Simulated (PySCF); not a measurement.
Two species compared at the same levels of theory.

First species: C₉H₁₀N₂.
Structure used (GFN2-xTB), in Å, numbered top down from 1:
```xyz
21
C9H10N2 angstrom
C      4.3521   -0.3808   -1.1014
C      3.6453    0.0224   -0.2247
C      2.7494    0.4672    0.8277
N      1.3966    0.0363    0.5817
C      0.9576   -1.2192    0.3662
C     -0.4009   -1.1389    0.1814
C     -0.7013    0.2326    0.3050
C     -2.0023    0.9021    0.2061
C     -3.0444    0.3877   -0.7501
C     -3.2400    0.2169    0.7203
N      0.4045    0.9219    0.5453
H      4.9878   -0.7158   -1.8655
H      3.1019    0.0765    1.7924
H      2.7314    1.5604    0.8708
H      1.6285   -2.0550    0.3555
H     -1.0782   -1.9453   -0.0119
H     -1.9301    1.9741    0.3374
H     -3.6523    1.1107   -1.2722
H     -2.8012   -0.4836   -1.3389
H     -3.1280   -0.7718    1.1389
H     -3.9854    0.8185    1.2178
```

Second species: C₄H₁₀FNSi₂.
SMILES: `F[SiH2]N1C[SiH2]C12CC2`

Levels: PBE0/pcSseg-1 for dipole moment, HOMO energy, LUMO energy and HOMO–LUMO gap; GFN2-xTB for rotational constant A and rotational constant C. Geometries: GFN2-xTB. Each structure is a single optimised conformer of the isolated species, non-relativistic unless stated; the electronic structure was computed with PySCF and density fitting.

The conformers computed, where there is a choice (atom-mapped SMILES and torsion angles):
- `[CH:1]#[C:2][CH2:3][n:4]1[cH:5][cH:6][c:7]([CH:8]2[CH2:9][CH2:10]2)[n:11]1`: C2–C3–N4–C5 55°, C6–C7–C8–C9 -35°
- `[F:1][SiH2:2][N:3]1[CH2:4][SiH2:5][C:6]12[CH2:7][CH2:8]2`: F1–Si2–N3–C4 35°

Task: Which has the higher HOMO–LUMO gap?

Result: The first: 6.96 eV against 5.76 eV, a difference of 1.20 eV.

Task: Which of the two has the higher rotational constant A, and by how much?

Result: The first: 3.820 GHz against 2.252 GHz, a difference of 1.568 GHz.

Task: Which of the two has the higher LUMO energy, and by how much?

Result: The first: 0.36 eV against -0.36 eV, a difference of 0.72 eV.

Task: Which has the higher rotational constant C?

Result: The second: 0.799 GHz against 0.517 GHz, a difference of 0.282 GHz.

Task: Which has the higher dipole moment?

Result: The second: 2.53 D against 1.65 D, a difference of 0.88 D.

Task: Which has the higher HOMO energy?

Result: The second: -6.12 eV against -6.60 eV, a difference of 0.48 eV.

On the first: A dipole of 1.65 D is allowed in C1, and pure rotational transitions are dipole-allowed. The dipole matches unit charges of opposite sign 0.34 Å apart (1 e·Å = 4.8032 D).

On the second: The dipole matches unit charges of opposite sign 0.53 Å apart (1 e·Å = 4.8032 D). A dipole of 2.53 D is allowed in C1, and pure rotational transitions are dipole-allowed.

Run times: of two timed runs behind this (PBE0/pcSseg-1 NMR shielding; inputs of 18 to 21 atoms), the shorter needed 36 s of wall time and the longer 63 s, on one thread of Arm Neoverse V1. The hosts were shared with other jobs.
